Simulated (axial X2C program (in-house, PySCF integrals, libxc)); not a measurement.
# Spin–orbit effects down a group: molecules with At (ions), MP2

Calculated with an in-house relativistic program for diatomic molecules, spin-free (one-electron X2C) or two-component (2c: spin–orbit coupling with atomic mean-field Coulomb and Gaunt terms, which also bring small scalar terms), in Dyall basis sets with cores contracted in-house; open shells are unrestricted.

Basis sets: At dyall-acv3z, At dyall-av3z, H dyall-av3z, Li dyall-av3z, Na dyall-av3z. Frozen shells (counts by l): HAt⁻ At 5s4p2d1f, H none, 19 electrons correlated; LiAt⁻ At 5s4p3d1f, Li 1s, 9 electrons correlated; NaAt⁻ At 5s4p3d1f, Na 2s1p, 9 electrons correlated. Where the outer core of a metal is frozen, bonds come out longer and ionisation energies lower. Frozen cores can differ along the series, which adds to the trend.

| molecule | spin-free state | Re (Å) | ωe (cm⁻¹) | De (eV) | 2c state | Re 2c (Å) | ωe 2c (cm⁻¹) | De 2c (eV) |
| --- | --- | --- | --- | --- | --- | --- | --- | --- |
| HAt⁻ | M_S = 1/2, Λ = 0 | 2.396 | 440.5 | 0.13 | Ω = 1/2 | 2.359 | 498.2 | 0.18 |
| LiAt⁻ | M_S = 1/2, Λ = 0 | 2.684 | 325.2 | 1.16 | Ω = 1/2 | 2.703 | 314.3 | 1.12 |
| NaAt⁻ | M_S = 1/2, Λ = 0 | 3.050 | 156.8 | 0.87 | Ω = 1/2 | 3.070 | 151.7 | 0.85 |

Fragments in 2c: At- + H, At- + Li, At- + Na. Each entry is the lowest single determinant of a limited PBE0 search at one distance. De goes to single-determinant-based atoms at the same level (for ions the charge split of lowest energy) and is withheld (n/a) where an atom does not fit its ground term or J level. Main or longest-lived isotopes.

Time and hardware: 6 timed runs behind this (inputs of 2 atoms) took 8.8 to 28 s of wall time each (median 15 s), on one thread of Arm Neoverse N1 or Arm Neoverse V1. The hosts were shared, so the times are rough.
